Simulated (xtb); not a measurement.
xtb job for B2(mu-H)2(H)4 (B2H6), SMILES B.B (of the two monomers; the molecule is their bridged dimer), neutral, multiplicity 1, GFN2-xTB. 

```
$ xtb mol.xyz --gfn 2 --ohess tight --chrg 0 --uhf 0 --json
$ cat mol.xyz
8

B      0.89750000     0.02690000    -0.01850000
B     -0.91940000    -0.00820000    -0.00310000
H     -0.02440000     0.93340000     0.01570000
H      1.49530000    -0.02470000     0.98700000
H      1.46580000    -0.02440000    -1.03500000
H      0.02510000    -0.93860000    -0.02150000
H     -1.50960000    -0.01490000     0.99740000
H     -1.53020000     0.00500000    -0.99380000
```

It prints:

```
[banner left out]
          |                Calculation Setup                |
           -------------------------------------------------



           -------------------------------------------------
          |                 G F N 2 - x T B                 |
           -------------------------------------------------

        Reference                      10.1021/acs.jctc.8b01176
      * Hamiltonian:
        H0-scaling (s, p, d)           1.850000    2.230000    2.230000
        zeta-weighting                 0.500000
      * Dispersion:
        s8                             2.700000
        a1                             0.520000
        a2                             5.000000
        s9                             5.000000
      * Repulsion:
        kExp                           1.500000    1.000000
        rExp                           1.000000
      * Coulomb:
        alpha                          2.000000
        third order                    shell-resolved
        anisotropic                    true
        a3                             3.000000
        a5                             4.000000
        cn-shift                       1.200000
        cn-exp                         4.000000
        max-rad                        5.000000


          ...................................................
          :                      SETUP                      :
          :.................................................:
          :  # basis functions                  14          :
          :  # atomic orbitals                  14          :
          :  # shells                           10          :
          :  # electrons                        12          :
          :  max. iterations                   250          :
          :  Hamiltonian                  GFN2-xTB          :
          :  restarted?                      false          :
          :  GBSA solvation                  false          :
[...]
         :::::::::::::::::::::::::::::::::::::::::::::::::::::

           -------------------------------------------------
          |                Numerical Hessian                |
           -------------------------------------------------
step length          :   0.00500
SCC accuracy         :   0.30000
Hessian scale factor :   1.00000
frozen atoms in %    :   0.00000    0
RMS gradient         :   0.00011
estimated CPU  time      0.00 min

writing file <hessian>.

 projected vibrational frequencies (cm⁻¹)
eigval :       -0.00    -0.00    -0.00     0.00     0.00     0.00
eigval :      385.22   639.47   683.51   798.14   835.47   914.53
eigval :     1058.76  1152.66  1175.60  1186.70  1431.21  1467.11
eigval :     1609.51  1892.76  2600.82  2601.73  2627.12  2635.14
           -------------------------------------------------
          |                Property Printout                |
           -------------------------------------------------

    * Orbital Energies and Occupations

         #    Occupation            Energy/Eh            Energy/eV
      -------------------------------------------------------------
         1        2.0000           -0.5295784             -14.4106
         2        2.0000           -0.4777776             -13.0010
         3        2.0000           -0.4337893             -11.8040
         4        2.0000           -0.4333491             -11.7920
         5        2.0000           -0.4212929             -11.4640
         6        2.0000           -0.4091131             -11.1325 (HOMO)
         7                         -0.2028608              -5.5201 (LUMO)
         8                          0.1545083               4.2044
         9                          0.1789436               4.8693
        10                          0.2496059               6.7921
        11                          0.3021026               8.2206
        12                          0.3686081              10.0303
        13                          0.4421478              12.0315
        14                          0.5221534              14.2085
      -------------------------------------------------------------
                  HL-Gap            0.2062522 Eh            5.6124 eV
             Fermi-level           -0.3059869 Eh           -8.3263 eV

     #   Z          covCN         q      C6AA      α(0)
     1   5 B        4.382     0.153    20.104     7.224
     2   5 B        4.381     0.153    20.103     7.224
     3   1 H        1.626     0.035     2.504     2.470
     4   1 H        0.938    -0.094     5.347     3.615
     5   1 H        0.938    -0.094     5.347     3.615
     6   1 H        1.626     0.035     2.505     2.471
     7   1 H        0.938    -0.094     5.346     3.615
     8   1 H        0.938    -0.094     5.346     3.615

 Mol. C6AA /au·bohr⁶  :        457.113862
 Mol. C8AA /au·bohr⁸  :       9952.349286
 Mol. α(0) /au        :         33.850597


Wiberg/Mayer (AO) data.
largest (>0.10) Wiberg bond orders for each atom

 ---------------------------------------------------------------------------
     #   Z sym  total        # sym  WBO       # sym  WBO       # sym  WBO
 ---------------------------------------------------------------------------
     1   5 B    3.513 --     5 H    0.980     4 H    0.980     2 B    0.548
                             6 H    0.497     3 H    0.496
     2   5 B    3.513 --     8 H    0.980     7 H    0.980     1 B    0.548
                             3 H    0.497     6 H    0.496
     3   1 H    0.999 --     2 B    0.497     1 B    0.496
     4   1 H    0.991 --     1 B    0.980
     5   1 H    0.991 --     1 B    0.980
     6   1 H    0.999 --     1 B    0.497     2 B    0.496
     7   1 H    0.991 --     2 B    0.980
     8   1 H    0.991 --     2 B    0.980
 ---------------------------------------------------------------------------

Topologies differ in total number of bonds
Writing topology from bond orders to xtbtopo.mol

molecular dipole:
                 x           y           z       tot (Debye)
 q only:       -0.000       0.000      -0.000
   full:       -0.000       0.000       0.000       0.001
molecular quadrupole (traceless):
                xx          xy          yy          xz          yz          zz
 q only:       -1.598      -0.006       1.983       0.011       0.023      -0.386
  q+dip:       -2.940      -0.006       1.677       0.040       0.004       1.263
   full:       -3.222      -0.011       3.379       0.029       0.034      -0.157

           -------------------------------------------------
          |                Geometry Summary                 |
           -------------------------------------------------

      molecular mass/u    :       27.6697006
   center of mass at/Å    :       -0.0125321      -0.0056294      -0.0089737
  moments of inertia/u·Å² :        0.5898500E+01   0.2868887E+02   0.3094536E+02
rotational constants/cm⁻¹ :        0.2857952E+01   0.5876018E+00   0.5447548E+00

 * 8 selected distances

     #   Z          #   Z                                           value/Å
     1   5 B        3   1 H                                       1.3120175
     2   5 B        3   1 H                                       1.3114706
     1   5 B        4   1 H                                       1.1741962
     1   5 B        5   1 H                                       1.1741230 (min)
     1   5 B        6   1 H                                       1.3113013
     2   5 B        6   1 H                                       1.3122290 (max)
Molecule has the following symmetry elements: (i) 3*(C2) 3*(sigma)
It seems to be the D2h point group
     2   5 B        7   1 H                                       1.1741672
     2   5 B        8   1 H                                       1.1741565

 * 1 distinct bonds (by element types)

   Z      Z             #   av. dist./Å        max./Å        min./Å
   1 H    5 B           8     1.2429577     1.3122290     1.1741230

           -------------------------------------------------
          |               Frequency Printout                |
           -------------------------------------------------
 projected vibrational frequencies (cm⁻¹)
eigval :       -0.00    -0.00    -0.00     0.00     0.00     0.00
eigval :      385.22   639.47   683.51   798.14   835.47   914.53
eigval :     1058.76  1152.66  1175.60  1186.70  1431.21  1467.11
eigval :     1609.51  1892.76  2600.82  2601.73  2627.12  2635.14
 reduced masses (amu)
   1:  3.61   2:  5.99   3:  8.14   4:  8.40   5:  7.25   6:  7.27   7:  1.02   8:  9.57
   9:  4.76  10:  1.01  11:  4.14  12:  2.16  13:  2.05  14:  1.01  15:  2.37  16:  1.66
  17:  1.02  18:  1.43  19:  2.00  20:  1.22  21:  1.38  22:  1.37  23:  2.08  24:  2.10
 IR intensities (km·mol⁻¹)
   1:  0.00   2:  0.00   3:  0.00   4:  0.00   5:  0.00   6:  0.00   7: 41.42   8:  0.00
   9:  0.00  10:  0.00  11:  0.00  12:129.55  13:  0.68  14:  0.00  15:172.66  16:  0.00
  17:  0.00  18:271.21  19:104.55  20:  0.00  21:  0.35  22:210.15  23:  0.01  24:312.85
 Raman intensities (Ä⁴*amu⁻¹)
   1:  0.00   2:  0.00   3:  0.00   4:  0.00   5:  0.00   6:  0.00   7:  0.00   8:  0.00
   9:  0.00  10:  0.00  11:  0.00  12:  0.00  13:  0.00  14:  0.00  15:  0.00  16:  0.00
  17:  0.00  18:  0.00  19:  0.00  20:  0.00  21:  0.00  22:  0.00  23:  0.00  24:  0.00
 output can be read by thermo (or use thermo option).
 writing <g98.out> molden fake output.
 recommended (thermochemical) frequency scaling factor: 1.0
           -------------------------------------------------
          |             Thermodynamic Functions             |
           -------------------------------------------------

d2h symmetry found (for desy threshold:  0.10E+00) used in thermo

          ...................................................
          :                      SETUP                      :
          :.................................................:
          :  # frequencies                          18      :
          :  # imaginary freq.                       0      :
          :  linear?                             false      :
          :  only rotor calc.                    false      :
          :  symmetry                              d2h      :
          :  rotational number                       4      :
          :  scaling factor                  1.0000000      :
          :  rotor cutoff                   50.0000000 cm⁻¹ :
          :  imag. cutoff                  -20.0000000 cm⁻¹ :
          :.................................................:

    mode    ω/cm⁻¹     T·S(HO)/kcal·mol⁻¹    T·S(FR)/kcal·mol⁻¹   T·S(vib)
   ------------------------------------------------------------------------
   ------------------------------------------------------------------------

   temp. (K)  partition function   enthalpy   heat capacity  entropy
                                   cal/mol     cal/K/mol   cal/K/mol   J/K/mol
 298.15  VIB   1.38                  554.647      6.283      2.505
         ROT  0.138E+04              888.752      2.981     17.351
         INT  0.191E+04             1443.399      9.264     19.856
         TR   0.141E+27             1481.254      4.968     35.872
         TOT                        2924.6530    14.2319    55.7284   233.1676

       T/K    H(0)-H(T)+PV         H(T)/Eh          T*S/Eh         G(T)/Eh
   ------------------------------------------------------------------------
    298.15    0.466073E-02    0.631993E-01    0.264784E-01    0.367209E-01
   ------------------------------------------------------------------------

         :::::::::::::::::::::::::::::::::::::::::::::::::::::
         ::                  THERMODYNAMIC                  ::
Note: The following floating-point exceptions are signalling: IEEE_DENORMAL
normal termination of xtb
         :::::::::::::::::::::::::::::::::::::::::::::::::::::
         :: total free energy          -5.468248946469 Eh   ::
         ::.................................................::
         :: total energy               -5.504969873637 Eh   ::
         :: zero point energy           0.058538550276 Eh   ::
         :: G(RRHO) w/o ZPVE           -0.021817623107 Eh   ::
         :: G(RRHO) contrib.            0.036720927169 Eh   ::
         :::::::::::::::::::::::::::::::::::::::::::::::::::::

optimized geometry written to: xtbopt.xyz


           -------------------------------------------------
          | TOTAL ENERGY               -5.504969873637 Eh   |
          | TOTAL ENTHALPY             -5.441770592058 Eh   |
          | TOTAL FREE ENERGY          -5.468248946469 Eh   |
          | GRADIENT NORM               0.000112567464 Eh/α |
          | HOMO-LUMO GAP               5.612408920746 eV   |
           -------------------------------------------------

------------------------------------------------------------------------
------------------------------------------------------------------------
 total:
 SCF:
 ANC optimizer:
 analytical hessian:
```

The calculation finished and met its thresholds.

Cost: very roughly 0.10 core-seconds.
